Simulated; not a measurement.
Results of a calculation; reference values are marked as such.
All-electron atom: At in [Hg] 6p5.

Level of theory: non-relativistic Kohn-Sham, LDA (Slater exchange, Perdew-Wang correlation), spin-unpolarised, spherical densities, point nucleus; relativity is left out, which matters for an element this heavy (a radial shooting solver on a logarithmic mesh with Libxc functionals).

Energy parts (eV):
| part | energy |
|---|---|
| total | -578555.43 |
| kinetic | 578377.15 |
| electron-nucleus | -1375714.63 |
| Hartree | 228981.91 |
| exchange-correlation | -10199.87 |

Orbitals (lengths in bohr, moments of r in powers of bohr; <r^-3> diverges for s and p1/2; r(max) is where P^2 peaks; r(90%) holds 90 % of the orbital's charge):
orbital  occ.  eigenvalue (eV)   r(max)  r(90%)      <r^2>  <r^-3>
1s          2        -85100.63  0.01182  0.0316  0.0004237       -
2s          2        -14471.52  0.06412   0.114   0.006549       -
2p          6        -13960.65  0.04965   0.102   0.004818   21940
3s          2        -3511.234   0.1743   0.273    0.04003       -
3p          6        -3265.229   0.1636   0.265    0.03667    4869
3d         10        -2804.414   0.1279   0.239    0.02799   877.0
4s          2        -811.1542   0.3847   0.581     0.1864       -
4p          6        -701.4583   0.3824   0.589     0.1890    1199
4d         10        -497.8327   0.3718   0.607     0.1930   194.6
4f         14        -219.4145   0.3229   0.642     0.1983   46.46
5s          2        -148.3889   0.8200    1.25     0.8663       -
5p          6        -109.5768   0.8558    1.34     0.9805   246.2
5d         10         -44.7241   0.9599    1.64      1.404   29.52
6s          2         -15.2417    1.924    3.19      5.458       -
6p          5          -6.9506    2.232    4.00      8.239   25.19

The highest occupied level is 6p at -6.951 eV. Virial ratio -V/T = 2.00031. The density falls to 0.001 e/bohr^3 at r = 4.73 bohr. For comparison, the ionisation energy in NIST's Atomic Spectra Database is 9.318 eV (measured). In exact Kohn-Sham theory the highest level is minus the ionisation energy, but local and semilocal functionals leave it too shallow, through self-interaction and a potential that decays too fast; potentials with the right tail come closer. Summed over all electrons, <r^2> = 80.60 bohr^2, which gives a Langevin (diamagnetic) susceptibility term of -63.8 x 10^-6 cm^3/mol. The electron density at the nucleus is 4.413e+05 e/bohr^3.

Beside tabulated values, note that spin-unpolarised runs miss the spin-polarisation part of the exchange energy of open shells.

Timing: the run behind this took 0.13 s on one thread (processor not recorded).
